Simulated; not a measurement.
All-electron atom: the sulfur ion S15+ in 1s1.

Method: scalar-relativistic Kohn-Sham, BLYP, spin-polarised, spherical densities, finite nucleus; open shells are filled with parallel spins first; Fermi nuclear charge, rms radius 3.2611 fm; computed with a radial shooting solver on a logarithmic mesh with Libxc functionals.

Energy parts (eV):
total: -3493.880
kinetic: 3517.987
electron-nucleus: -7012.975
Hartree: 136.616
exchange-correlation: -135.508

Orbitals (lengths in bohr, moments of r in powers of bohr; r(max) is where P^2 peaks; r(90%) holds 90 % of the orbital's charge):
orbital  occ.  eigenvalue (eV)      <r>      <r^4>  r(90%)   r(max)
1s up       1        -3393.496  0.09345  0.0003429   0.166  0.06200

The highest occupied level is 1s up at -3393.5 eV. The density falls to 0.001 e/bohr^3 at r = 0.44 bohr. Summed over all electrons, <r^2> = 0.01167 bohr^2, which gives a Langevin (diamagnetic) susceptibility term of -0.00924 x 10^-6 cm^3/mol. The spin density at the nucleus is 1446 e/bohr^3 (1s 1446). The electron density at the nucleus is 1446 e/bohr^3 (large components only). For comparison, the ionisation energy in NIST's Atomic Spectra Database is 3494.2 eV (theoretical). In exact Kohn-Sham theory the highest level is minus the ionisation energy, but local and semilocal functionals leave it too shallow, through self-interaction and a potential that decays too fast; potentials with the right tail come closer.

Time and hardware: the run behind this took 0.04 s (wall time) on one thread (processor not recorded).
